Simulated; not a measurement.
A nudged elastic band was laid between two geometries of C$_{3}$H$_{8}$OSi (13 atoms, charge 0, multiplicity 1).

Level of theory: RKS BLYP-D4/def2-SVP.

- movable images: 9
- climbing image: yes
- spring: 5.0 eV/Å²
- optimiser: quadratic models (default)
- start path: IDPP
- force threshold: 0.05 eV/Å
- iteration limit: 60
- end points: relaxed

Initial state:

```xyz
13
Properties=species:S:1:pos:R:3
C -1.801 -0.306 -0.099
Si -0.361 -1.115 0.907
C 1.337 -0.815 -0.207
C 1.229 0.589 -0.033
O 0.662 1.362 -0.998
H -1.560 0.691 -0.523
H -2.105 -0.963 -0.939
H -2.683 -0.199 0.568
H -0.116 -0.109 2.032
H 2.171 -1.311 0.314
H 1.152 -1.198 -1.225
H 1.653 1.101 0.844
H 0.443 2.239 -0.627
```

Final state:

```xyz
13
Properties=species:S:1:pos:R:3
C -1.671 -0.589 -0.450
Si -0.186 -1.385 0.498
C 1.497 -0.453 -0.218
C 1.065 0.788 0.319
O 0.430 1.695 -0.470
H -1.746 -1.006 -1.476
H -2.612 -0.851 0.078
H -1.619 0.517 -0.541
H -0.272 -0.740 1.882
H 2.369 -0.921 0.265
H 1.493 -0.535 -1.318
H 1.280 1.079 1.358
H -0.010 2.366 0.089
```

(1) What changes between the two ends?

(2) Give the energies along the band, and the barrier.

(3) What is the geometry of the highest image?

(4) What are the harmonic wavenumbers there?

Answers

(1) No bond is made or broken. The dihedral H6–C1–Si2–C3 goes from -44 to 78°. The two ends are copies of one structure, up to a mirror image or an exchange of like atoms.

(2) The run converged. The highest image is number 5 of 0 to 10, 0.037 eV above the ends, which have the same energy within 2 meV. A vibrational analysis at the climbing image gives one clearly imaginary mode, 134i cm⁻¹: a first-order saddle point.

```tsv
image	path coordinate (Å)	energy (eV)	dihedral H6–C1–Si2–C3 (°)
0	0.00	0.000	-44
1	0.32	0.003	-33
2	0.63	0.013	-22
3	0.95	0.024	-11
4	1.26	0.034	0
5	1.58	0.037	11
6	2.00	0.033	26
7	2.41	0.022	40
8	2.83	0.012	53
9	3.25	0.004	65
10	3.67	0.000	78
```

(3) 
```xyz
13
Properties=species:S:1:pos:R:3
C -1.718 -0.439 -0.325
Si -0.238 -1.367 0.528
C 1.485 -0.567 -0.238
C 1.083 0.715 0.222
O 0.519 1.604 -0.646
H -1.357 0.172 -1.177
H -2.443 -1.175 -0.727
H -2.266 0.231 0.370
H -0.187 -0.791 1.940
H 2.319 -1.046 0.297
H 1.507 -0.714 -1.331
H 1.295 1.063 1.244
H 0.022 2.278 -0.143
```

(4) 134i, 113, 204, 238, 315, 397, 459, 470, 576, 619, 654, 700, 761, 826, 850, 959, 976, 1093, 1215, 1234, 1257, 1365, 1400, 1412, 1510, 2012, 2947, 3031, 3039, 3042, 3110, 3132, 3650 cm⁻¹.

Run time: 2.3 min on 2 threads of Arm Neoverse V1 (shared host), peak memory 0.13 GiB.
